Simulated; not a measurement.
`O=CCC(=O)C(F)(F)F` and `COC(=O)C(F)(F)F` differ in one atom or group.

PBE0-D4/def2-TZVP geometries, multiplicity 1. Each molecule was computed in one conformer, which needn't be the lowest.

| property | `O=CCC(=O)C(F)(F)F` |
| --- | --- |
| size of the dipole moment (ωB97M-V/def2-TZVPP) / D | 4.04 |
| HOMO energy (B3LYP/def2-TZVPP) / eV | -7.98 |
| ideal-gas entropy at 298 K and 1 bar (rigid rotor, harmonic PBE0-D4/def2-TZVP) / J/(mol·K) | 396 |
| HOMO–LUMO gap (ωB97M-V/def2-TZVPP) / eV | 11.02 |
| HOMO–LUMO gap (PBE0/def2-TZVPP) / eV | 6.28 |
| HOMO energy (PBE/def2-TZVPP) / eV | -6.56 |

Give the same properties after the change, and the shifts. (Best estimate.)

The program gave:
```csv
property,`COC(=O)C(F)(F)F`,shift
size of the dipole moment (ωB97M-V/def2-TZVPP) / D,2.89,-1.15
HOMO energy (B3LYP/def2-TZVPP) / eV,-8.74,-0.76
"ideal-gas entropy at 298 K and 1 bar (rigid rotor, harmonic PBE0-D4/def2-TZVP) / J/(mol·K)",374,-22
HOMO–LUMO gap (ωB97M-V/def2-TZVPP) / eV,12.95,1.93
HOMO–LUMO gap (PBE0/def2-TZVPP) / eV,8.14,1.86
HOMO energy (PBE/def2-TZVPP) / eV,-7.20,-0.64
```

With PBE0 the HOMO falls by 0.79 eV and the LUMO rises by 1.06 eV, so the gap widens by about 1.85 eV. PBE moves the HOMO by -0.64 eV and ωB97M-V by -0.85 eV. The zero-point energy changes by -9.6 kJ/mol with -3 modes. Dipoles are sizes alone; their direction can turn. Modes under 60 cm⁻¹, often nearly free rotors, make the harmonic entropy too high.

B3LYP here is the variant with VWN-RPA as its local correlation; programs differ in this.

Positive LUMOs are unbound, so they and the gaps depend on the basis.

Wall times of runs on species here (11 to 12 atoms): PBE0-D4/def2-TZVPP single point (2 runs), 1.9 to 11 s each; B97M-V/def2-TZVPP single point (2 runs), 2.4 to 13 s each; wB97M-V/def2-TZVPP single point (2 runs), 4 to 21 s each; PBE0-D4/def2-TZVP relaxation (2 runs), 14 to 22 s each; PBE0-D4/def2-TZVP vibrational analysis (2 runs), 95 s to 2 min each. They ran on one NVIDIA H100 GPU, with 2 threads of AMD EPYC 7R13. The hosts and some GPUs were shared, so the times are rough. The program was a development build.
